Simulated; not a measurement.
Question: Species: the actinium ion Ac+. Configuration: [Rn] 7s2. All-electron calculation, scalar-relativistic Kohn-Sham, r2SCAN, spin-unpolarised, spherical densities, finite nucleus; meta-GGA in the generalised Kohn-Sham scheme; Fermi nuclear charge, rms radius 5.6697 fm. Program: a radial shooting solver on a logarithmic mesh with Libxc functionals. Some entries of the table are withheld. Estimate them.

orbital  occ.  eigenvalue (hartree)  <r^2> (bohr^2)  r(max) (bohr)
1s          2             -3936.625       0.0002873       0.008616
2s          2                   (1)        0.004310        0.05078
2p          6             -611.8175             (2)        0.04302
3s          2             -182.3313         0.02757         0.1434
3p          6             -149.5929         0.02924         0.1454
3d         10             -119.5934             (3)         0.1188
4s          2             -45.81415             (4)         0.3203
4p          6             -35.06468             (5)         0.3406
4d         10             -23.66986          0.1638         0.3444
4f         14             -11.43185          0.1689         0.3027
5s          2             -10.07332          0.5729         0.6750
5p          6              -6.83497          0.7280         0.7484
5d         10              -3.27079           1.051         0.8559
6s          2              -1.79083           2.876          1.467
6p          6              -1.01883           4.312          1.743
7s          2              -0.34076           17.68          3.602

Answer: 
(1) 2s eigenvalue (hartree): -728.2662
(2) 2p <r^2> (bohr^2): 0.003792
(3) 3d <r^2> (bohr^2): 0.02433
(4) 4s <r^2> (bohr^2): 0.1286
(5) 4p <r^2> (bohr^2): 0.1488

Cost: the calculation behind this took 0.13 s on one thread (processor not recorded).
